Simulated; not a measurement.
`C=CCB(F)F` + H₂ → `CB(F)F` + `C=C`  (hydrogenolysis of a C–C bond)

Computed with an electronic-structure code on PBE0-D4/def2-TZVP structures; ΔE is electronic, products minus reactants. CBS: MP2 limit from def2 TZ/QZ plus the TZ coupled-cluster correction, frozen cores. This one scheme is used for every species. DFT in def2-TZVPP. B3LYP here is the variant with VWN-RPA as its local correlation; programs differ in this. Each species was taken in one conformer, which may not be the lowest.

| level | ΔE (kJ/mol) | difference from CCSD(T)/CBS |
| --- | --- | --- |
| LDA (SPW92) | -48.1 | 10.2 |
| BLYP-D4 | -56.1 | 2.2 |
| B3LYP-D4 | -59.6 | -1.3 |
| CAM-B3LYP-D4 | -61.6 | -3.3 |
| ωB97M-V | -59.1 | -0.8 |
| PBE | -59.4 | -1.1 |
| r2SCAN | -58.1 | 0.2 |
| PBE0 | -62.1 | -3.8 |
| r2SCANh | -59.2 | -0.9 |
| r2SCAN0 | -60.8 | -2.5 |
| LC-ωPBE | -62.8 | -4.5 |
| RPA@PBE/def2-TZVPP | -58.0 | 0.3 |
| HF/def2-SVP | -78.3 | -20.0 |
| HF/def2-TZVPP | -79.5 | -21.2 |
| MP2/def2-TZVPP | -54.2 | 4.1 |
| SCS-MP2/def2-TZVPP | -58.8 | -0.5 |
| CCSD(T)/CBS | -58.3 | 0 |

Largest T1 diagnostic among the species: 0.012.

Leaving LDA and LC-ωPBE aside and taking each functional with its dispersion term where it has one, the values, not all of them listed here, spread over 15.7 kJ/mol, from B2PLYP to revPBE-D4. LDA lies +11.3 kJ/mol from PBE without D4. The D4 term adds +9.4 kJ/mol with B3LYP and +5.3 kJ/mol with PBE0; it sums over pairs of atoms, weighted by their polarisabilities, and B3LYP, whose exchange is more repulsive, gets the larger term.

CCSD(T)/CBS has its own doubt, a few kJ/mol and more with outer-core shells, so smaller differences from it don't rank the levels.

Wall-clock times of runs on species here (2 to 11 atoms): BLYP-D4/def2-TZVPP single point (4 runs), 0.1 to 1 s each; PBE-D4/def2-TZVPP single point (4 runs), 0.1 to 1.3 s each; B97M-V/def2-TZVPP single point (4 runs), 0.15 to 3.6 s each; PBE0-D4/def2-TZVP vibrational analysis (4 runs), 0.15 to 80 s each. They ran on 2 to 4 threads of various AMD EPYC and Arm Neoverse processors (where recorded). Some hosts were shared, and the program was a development build.
